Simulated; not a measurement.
Reactions of `C[SiH2][Se]C=O`.

Isolated molecules relaxed with PBE0-D4/def2-TZVP; ΔE leaves out vibrations. CCSD(T)/CBS adds triple-zeta CCSD(T) − MP2 to the extrapolated MP2 energy (def2 sets, frozen cores). This one scheme is used for every species. Functionals use def2-TZVPP. B3LYP here is the variant with VWN-RPA as its local correlation; programs differ in this. Elements past krypton have def2 core potentials. For As, Ge, Se, Te outer-core shells are correlated without core-valence functions, which leaves a few kJ/mol of doubt a bond. Scalar relativity is left out up to krypton. One conformer a species, not always the lowest.

```
                                                                     reaction  r2SCAN-D4 (eV)  B3LYP-D4 (eV)  CCSD/CBS(def2) (eV)  CCSD(T)/CBS(def2) (eV)
                 `C[SiH2][Se]C=O` + `OC(F)F` → `C[SiH2]C(O)(F)F` + `O=C[SeH]`            0.92           0.89                 0.95                    0.96
          `C[SiH2][Se]C=O` + `[SiH3][TeH]` → `C[SiH2][Te][SiH3]` + `O=C[SeH]`           -0.03          -0.05                -0.05                   -0.05
                   `C[SiH2][Se]C=O` + `NB(O)F` → `C[SiH2]OB(N)F` + `O=C[SeH]`           -0.41          -0.47                -0.45                   -0.40
                  `C[SiH2][Se]C=O` + `O[AsH2]` → `C[SiH2][AsH]O` + `O=C[SeH]`            0.38           0.35                 0.40                    0.41
              `C[SiH2][Se]C=O` + `BO[SiH2]F` → `B[Se][SiH2]C` + `O=CO[SiH2]F`            0.27           0.33                 0.23                    0.24
                             `C[SiH2][Se]C=O` + PH₃ → `C[SiH2]P` + `O=C[SeH]`            0.43           0.45                 0.47                    0.48
`C[SiH2][Se]C=O` + `O=C(S)[NH][GeH3]` → `O=C[Se]C(=O)S` + `C[SiH2][NH][GeH3]`            0.80           0.74                 0.80                    0.76
          `C[SiH2][Se]C=O` + `[GeH3][TeH]` → `O=C[Se][GeH3]` + `C[SiH2][TeH]`            0.00           0.00                -0.02                   -0.02
```

Largest T1 diagnostic: 0.017, for `O=C[Se]C(=O)S`.

Wall times of runs on species here (4 to 13 atoms): PBE0-D4/def2-TZVPP single point (21 runs), 0.65 to 6 s each on 2 to 4 threads, plus one NVIDIA H100 GPU for one of the runs; CCSD(T)/def2-TZVPP single point (21 runs), 1 s to 6.2 min each on 2 to 4 threads, plus one NVIDIA H100 GPU for one of the runs. They ran on various AMD EPYC, Arm Neoverse and Intel Xeon processors (where recorded). Some hosts and some GPUs were shared, and the program was a development build.
